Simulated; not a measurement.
The gradient vanishes at this geometry of Si2H2.

```xyz
4

Si    -0.7672     0.0000    -1.3034
Si    -0.7672     0.0000     1.3034
H      0.7672     0.0000    -1.4352
H      0.7672     0.0000     1.4352
```
Charge 0, spin multiplicity 1.

Problem. A frequency calculation with PBE/def2-TZVP, restricted follows. What does it show?

Solution. First-order saddle, 768i cm⁻¹. Modes (cm⁻¹): 768i, 312, 522, 651, 1950, 1973. The lowest imaginary mode moves mainly H4, H3. Stepping along it and relaxing lowers the energy by 206.9 kJ/mol: the atoms rearrange to a network that is three-dimensional, 5 bonds (2 H with 2 neighbours, 2 Si with 3 neighbours), and the point group is then C2v (minimum).
